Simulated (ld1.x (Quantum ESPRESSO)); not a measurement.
## Building the PAW potential for Ho (Z = 67) (PBE, fully relativistic).

| Item | Value |
| --- | --- |
| Element | Ho |
| Generator | ld1.x (Quantum ESPRESSO) 7.5 |
| Type | PAW |
| Functional | PBE |
| Relativity | fully relativistic |
| Frozen core | [Xe] |
| Valence charge | 13 |
| Reference configuration | 4f11 5d0 6s2 6p0 |
| Partial waves | 6s (bound): rcut 3.10, rcutus 3.85 bohr; 6s channel at 0.75 Ry: rcut 3.10, rcutus 3.85 bohr; 6p (bound, empty): rcut 3.40, rcutus 3.75 bohr; 6p channel at 0.6 Ry: rcut 3.40, rcutus 3.75 bohr; 5d (bound, empty): rcut 1.90, rcutus 2.60 bohr; 5d channel at 3.65 Ry: rcut 1.90, rcutus 2.60 bohr; 4f (bound): rcut 1.10, rcutus 1.25 bohr; 4f channel at 0.55 Ry: rcut 1.10, rcutus 1.25 bohr |
| Local potential | all-electron potential smoothed inside 3.40 bohr (lloc = -1) |
| Core correction | a·sin(br)/r model core inside 1.20 bohr |
| Augmentation charge | PSQ, radius 1.15 bohr |

Open shells are filled in proportion to 2j + 1 (rel_dist='average').

All-electron outer shells of the reference configuration (PBE, scalar-relativistic, ld1.x):

| shell | level (eV) | outermost node (bohr) | outermost maximum (bohr) |
| --- | --- | --- | --- |
| 5s | -50.38 | 0.61 | 1.14 |
| 5p | -25.87 | 0.66 | 1.29 |
| 6s | -3.79 | 1.55 | 3.43 |
| 4f | -3.14 | – | 0.53 |
| 6p | -1.15 | 1.90 | 4.75 |
| 5d | -1.04 | 0.75 | 2.11 |

Question: Does this generation succeed?

Answer: No. ld1.x (Quantum ESPRESSO) 7.5 stopped with "new_paw_hamiltonian: negative rho": the pseudo-density turned negative during the self-consistent test, most likely because a state had been found with a wrong node count and its wave set to zero before. Before that it printed "Warning: n=1, l=0 expected 0 nodes, found 1".

The calculation behind this lasted 1.2 s of wall time on one thread (processor not recorded).
